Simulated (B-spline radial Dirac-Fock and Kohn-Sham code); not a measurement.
**Core-level shifts of radon with charge state**

Level of theory: multi-electron Dirac-Fock with separately optimised hole states, Breit and Lamb-shift corrections added in first order; a radial finite-basis atomic code. Each ion is free and in its tabulated ground configuration. Electron correlation is not included.

Reference: Rn¹⁹⁺, [Kr] 4d10 4f14 5s2 5p5, with K (1s) 98841.3 eV, L1 (2s) 18501.6 eV, L3 (2p3/2) 15058.0 eV, M2 (3p1/2) 4595.5 eV, N2 (4p1/2) 1380.4 eV, Kα1 (K-L3) 83783.3 eV, Kβ1 (K-M3) 94867.8 eV, Lα1 (L3-M5) 11733.5 eV. Shifts from it, in eV (a dash: the subshell is empty, belongs to an open shell averaged over j, or its hole state is left out as unreliable):

| ion | configuration | K (1s) | L1 (2s) | L3 (2p3/2) | M2 (3p1/2) | N2 (4p1/2) | Kα1 | Kβ1 | Lα1 |
| --- | --- | --- | --- | --- | --- | --- | --- | --- | --- |
| Rn²⁰⁺ | [Kr] 4d10 4f14 5s2 5p4 | +39.3 | +37.5 | +37.5 | +36.0 | +34.2 | +1.80 | +3.46 | +1.32 |
| Rn²¹⁺ | [Kr] 4d10 4f14 5s2 5p3 | +79.3 | +75.7 | +75.6 | +72.2 | – | +3.63 | +7.02 | +2.75 |
| Rn²²⁺ | [Kr] 4d10 4f14 5s2 5p2 | +120.0 | +114.6 | +114.5 | +109.7 | +104.0 | +5.56 | +10.77 | +4.25 |
| Rn²³⁺ | [Kr] 4d10 4f14 5s2 5p1 | +161.5 | +154.1 | +154.0 | +147.5 | +139.7 | +7.58 | +14.70 | +5.82 |
| Rn²⁴⁺ | [Kr] 4d10 4f14 5s2 | +203.8 | +194.3 | +194.1 | +185.8 | +175.9 | +9.69 | +18.80 | +7.46 |
| Rn²⁵⁺ | [Kr] 4d10 4f14 5s1 | +248.0 | +236.3 | +236.8 | +226.7 | +214.5 | +11.29 | +22.35 | +9.09 |
| Rn²⁶⁺ | [Kr] 4d10 4f14 | +293.9 | +279.5 | +280.1 | +268.2 | +253.6 | +13.88 | +26.95 | +10.79 |
| Rn²⁷⁺ | [Kr] 4d10 4f13 | +355.4 | +342.3 | +342.8 | +331.6 | +309.1 | +12.60 | +25.27 | +10.33 |
| Rn²⁸⁺ | [Kr] 4d10 4f12 | +418.4 | +406.6 | +407.1 | +396.5 | +365.6 | +11.27 | +23.61 | +9.93 |

Over this range K (1s) moves by +418.4 eV and Kα1 by +11.3 eV: a line is a difference of two levels that shift in the same direction.

Values without a named source are computed, but for edge energies of neutral atoms, which are taken from tables.
